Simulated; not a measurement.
Geometry optimisation, DFT PBE-D3(BJ), scalar-relativistic, plane waves, PAW.

Input:

```yaml
accuracy: low
crystal:
  lattice:
    - [5.417502, 0.0, 0.0]
    - [0.0, 5.417502, 0.0]
    - [0.0, 0.0, 5.417502]
  atoms:
    - { symbol: O, position: [0.223604, 0.8215508, 0.8895893] }
    - { symbol: H, position: [0.1897449, 0.9906763, 0.842536] }
    - { symbol: H, position: [0.2499442, 0.7377761, 0.7338592] }
    - { symbol: O, position: [0.6013999, 0.4905572, 0.4215807] }
    - { symbol: H, position: [0.6437405, 0.6189431, 0.3045841] }
    - { symbol: H, position: [0.4820055, 0.3901333, 0.3342658] }
    - { symbol: O, position: [0.8684138, 0.9310981, 0.6715614] }
    - { symbol: H, position: [0.9162212, 1.0507264, 0.5475962] }
    - { symbol: H, position: [0.8674074, 0.7755434, 0.5834387] }
    - { symbol: O, position: [1.0154469, 0.3533954, 0.0568242] }
    - { symbol: H, position: [1.025978, 0.2773597, 0.218291] }
    - { symbol: H, position: [0.8410968, 0.3477675, 0.017655] }
    - { symbol: "N", position: [0.416131, 0.9210686, 0.3665174] }
    - { symbol: H, position: [0.5197733, 0.905595, 0.2108088] }
    - { symbol: H, position: [0.2371717, 0.9278256, 0.3103546] }
    - { symbol: H, position: [0.4550223, 1.0896498, 0.4392784] }
basis:
  ecutwfc: 420.0
kpoints:
  mp_grid: { grid: [1, 1, 1] }
hamiltonian:
  xc: pbe
  dispersion: d3bj
scf:
  occupations: { method: fermi_dirac, width: 0.05 }
  lower_state_search: "off"
relax:
  f_tol: 0.3
  max_steps: 15
  adjacent_minimum: "off"
```

Command:

```bash
$ dft run input.yaml --threads 1 --pin off --max-ram 3072MiB --backend cpu --events-out ev --progress --plain --runs-dir out
```

Task: Where does it end, and by what steps?

Result: The run ended unconverged. The force dipped under the threshold on the way, but the program's further checks kept it going. Limits of this set-up: coarse k mesh, low accuracy level. After 15 steps the energy has fallen by 2.799 eV; O10 moved furthest, 1.22 Å.

| step | energy less start (eV) | largest force component (eV/Å) | accepted |
| --- | --- | --- | --- |
| 0 | 0.0000 | 1.443 | yes |
| 1 | -0.6654 | 1.092 | yes |
| 2 | -1.0178 | 1.735 | yes |
| 3 | -1.3757 | 1.978 | yes |
| 4 | -1.6448 | 2.131 | yes |
| 5 | -1.8810 | 1.193 | yes |
| 6 | -2.0501 | 0.721 | yes |
| 7 | -2.1948 | 1.602 | yes |
| 8 | -2.4144 | 0.839 | yes |
| 9 | -2.5449 | 1.031 | yes |
| 10 | -2.6448 | 0.295 | yes |
| 11 | -2.6448 | 0.295 | yes |
| 12 | -2.6707 | 0.653 | yes |
| 13 | -2.7377 | 0.379 | yes |
| 14 | -2.7977 | 0.387 | yes |
| 15 | -2.7993 | 1.512 | yes |

```xyz
16
Lattice="5.4175 0.0000 0.0000 0.0000 5.4175 0.0000 0.0000 0.0000 5.4175" Properties=species:S:1:pos:R:3
O 1.422 3.686 4.582
H 0.879 4.346 4.076
H 2.316 3.750 4.099
O 3.689 3.190 2.552
H 3.007 3.898 2.145
H 3.204 2.389 2.804
O 4.997 5.410 3.491
H 5.002 5.821 2.597
H 4.481 4.580 3.337
O 4.696 1.220 0.897
H 4.539 2.159 1.147
H 4.950 1.200 -0.062
N 2.257 5.129 1.625
H 2.971 5.758 1.234
H 1.668 4.800 0.831
H 1.675 5.666 2.288
```

Time of the run: 16 s on 1 thread of Arm Neoverse V2, on a shared host, peak memory 0.37 GiB.
